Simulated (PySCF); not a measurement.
Spectrum to structure. Computed with TDDFT PBE0/def2-SVPD, vertical, gas phase, core orbitals frozen in the response in PySCF 2.14.0, density-fitted response routines. Geometries: GFN2-xTB, one conformer each.

```tsv
state	E (eV)	f
S1	4.69	0.185
S2	5.41	0.0050
S3	5.90	0.016
S4	5.98	0.0066
S5	6.50	0.015
S6	6.61	0.011
```

Triplets computed (Tamm–Dancoff): 2.89, 4.98 eV.

Orbital energies (eV): HOMO-3 -9.33, HOMO-2 -9.13, HOMO-1 -8.31, HOMO -5.67, LUMO -0.29, LUMO+1 0.78, LUMO+2 1.19.

Question: Which structure fits? All have the formula C7H10O.
A. `C1CC(=CC(C1)=O)C`
B. `C=C(/C=C\C)C(C)=O`
C. `COC1=CC=CCC1`
D. `C=CCC(=C)C(C)=O`
E. `O=C1[C@H]2CC[C@@H]1CC2`

Answer: C. Its S1, at 4.69 eV, is the highest among the candidates; the nearest of the others has S1 at 4.33 eV. S1 is HOMO→LUMO (98%). Löwdin shares by element: HOMO carbon 71% or more (atoms not listed hold the other 29%); LUMO carbon 72% or more (atoms not listed hold the other 28%). At the same level the other candidates give, for their lowest levels:
- `O=C1[C@H]2CC[C@@H]1CC2`: 4.33 eV (f 0.000); 6.42 eV (f 0.005); 6.96 eV (f 0.001); 7.17 eV (f 0.025); 7.28 eV (f 0.011); T1 3.76 eV; HOMO -6.86, LUMO -0.36 eV
- `C=CCC(=C)C(C)=O`: 3.66 eV (f 0.000); 5.18 eV (f 0.036); 5.63 eV (f 0.161); 6.34 eV (f 0.010); 6.80 eV (f 0.034); T1 3.17 eV; HOMO -7.29, LUMO -1.71 eV
- `C=C(/C=C\C)C(C)=O`: 3.83 eV (f 0.000); 4.77 eV (f 0.101); 5.55 eV (f 0.001); 6.05 eV (f 0.206); 6.32 eV (f 0.175); T1 3.19 eV; HOMO -7.11, LUMO -1.54 eV
- `CC1=CC(=O)CCC1`: 3.73 eV (f 0.000); 5.80 eV (f 0.375); 6.40 eV (f 0.003); 6.68 eV (f 0.011); 6.91 eV (f 0.002); T1 3.23 eV; HOMO -6.97, LUMO -1.33 eV

The values belong to the conformer `[CH3:1][O:2][C:3]1=[CH:4][CH:5]=[CH:6][CH2:7][CH2:8]1`: C1–O2–C3–C4 1°.

Run times: 5 timed runs behind this (TDDFT PBE0/def2-SVPD; inputs of 18 atoms) took 49 s to 1.9 min of wall time each (median 63 s), on one thread of Intel Xeon Platinum 8488C (where recorded). Some hosts were shared, so the times are rough.
